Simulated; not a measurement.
The curium ion Cm87+, 9 electrons, occupied as [He] 2s2 2p5.

Method: scalar-relativistic Kohn-Sham, BLYP, spin-unpolarised, spherical densities, point nucleus; computed with a radial shooting solver on a logarithmic mesh with Libxc functionals.

Energy parts (hartree):
total: -18949.3878
kinetic: 24542.5034
electron-nucleus: -44256.8381
Hartree: 943.3693
exchange-correlation: -178.4224

Orbitals (lengths in bohr, moments of r in powers of bohr; r(90%) holds 90 % of the orbital's charge):
orbital  occ.  eigenvalue (hartree)  r(90%)  <1/r>       <r^4>
1s          2             -5103.429  0.0237  133.5   1.536e-07
2s          2             -1238.150  0.0824  32.00  0.00001915
2p          5             -1074.722  0.0808  25.99  0.00001768
3s          0             -513.3114   0.188  12.70   0.0005275
3p          0             -466.2446   0.194  10.99   0.0005931
3d          0             -438.2191   0.176  10.22   0.0003907

The highest occupied level is 2p at -29245 eV. Summed over all electrons, <r^2> = 0.02207 bohr^2, which gives a Langevin (diamagnetic) susceptibility term of -0.0175 x 10^-6 cm^3/mol. The density falls to 0.001 e/bohr^3 at r = 0.24 bohr.

Run time: the run behind this needed 0.08 s of wall time on one thread (processor not recorded).
